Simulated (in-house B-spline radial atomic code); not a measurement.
Inner levels of francium as electrons are removed. A shift is the extra binding of the orbital against the neutral atom ([Rn] 7s1). The density at the nucleus is averaged over the nuclear charge. Computed with a B-spline radial code for spherical atoms: Dirac-Hartree-Fock, jj configuration that fills j = l - 1/2 first, finite nuclei.

A number in brackets counts the electrons of a j subshell.

```csv
ion,configuration,shift of 4d3/2 (eV),shift of 3d5/2 (eV),shift of 3d3/2 (eV),radius of 4d3/2 (bohr),radius of 3d5/2 (bohr),radius of 3d3/2 (bohr),Σ<r²> (bohr²),change of density at nucleus (bohr⁻³)
Fr,[Rn] 7s1,0,0,0,0.38389,0.15057,0.14543,106.11,-
Fr+,[Xe] 4f14 5d10 6s2 6p6,5.0371,5.039,5.0388,0.38389,0.15057,0.14543,65.645,-37.45
Fr2+,[Xe] 4f14 5d10 6s2 6p1/2(2) 6p3/2(3),?,?,?,?,?,?,?,?
Fr3+,[Xe] 4f14 5d10 6s2 6p1/2(2) 6p3/2(2),27.33,27.383,27.396,0.38386,0.15057,0.14543,49.865,99.52
Fr4+,[Xe] 4f14 5d10 6s2 6p1/2(2) 6p3/2(1),?,?,?,?,?,?,?,?
Fr5+,[Xe] 4f14 5d10 6s2 6p1/2(2),52.893,53.059,53.093,0.38382,0.15057,0.14542,38.031,265.44
Fr6+,[Xe] 4f14 5d10 6s2 6p1/2(1),67.614,67.915,67.937,0.38376,0.15057,0.14542,33.612,296.18
Fr7+,[Xe] 4f14 5d10 6s2,83.021,83.488,83.495,0.3837,0.15057,0.14542,29.599,323.88
Fr8+,[Xe] 4f14 5d10 6s1,?,?,?,?,?,?,?,?
Fr9+,[Xe] 4f14 5d10,117.66,118.46,118.46,0.38356,0.15056,0.14542,23.328,-1177.47
Fr10+,[Xe] 4f14 5d3/2(4) 5d5/2(5),142.74,143.95,144.15,0.38338,0.15056,0.14541,21.766,-1065.53
```

**Question.** Fill in the row of Fr2+.

**Answer.** shift of 4d3/2 (eV): 15.731; shift of 3d5/2 (eV): 15.752; shift of 3d3/2 (eV): 15.757; radius of 4d3/2 (bohr): 0.38388; radius of 3d5/2 (bohr): 0.15057; radius of 3d3/2 (bohr): 0.14543; Σ<r²> (bohr²): 57.086; change of density at nucleus (bohr⁻³): 27.06.

**Question.** Fill in the row of Fr4+.

**Answer.** shift of 4d3/2 (eV): 39.74; shift of 3d5/2 (eV): 39.841; shift of 3d3/2 (eV): 39.864; radius of 4d3/2 (bohr): 0.38384; radius of 3d5/2 (bohr): 0.15057; radius of 3d3/2 (bohr): 0.14542; Σ<r²> (bohr²): 43.59; change of density at nucleus (bohr⁻³): 179.23.

**Question.** Fill in the row of Fr8+.

**Answer.** shift of 4d3/2 (eV): 100.05; shift of 3d5/2 (eV): 100.67; shift of 3d3/2 (eV): 100.67; radius of 4d3/2 (bohr): 0.38363; radius of 3d5/2 (bohr): 0.15056; radius of 3d3/2 (bohr): 0.14542; Σ<r²> (bohr²): 26.353; change of density at nucleus (bohr⁻³): -388.63.

Run times: 11 timed runs behind this took 0.94 to 2.1 s of wall time each (median 1.5 s), on one thread (processor not recorded).
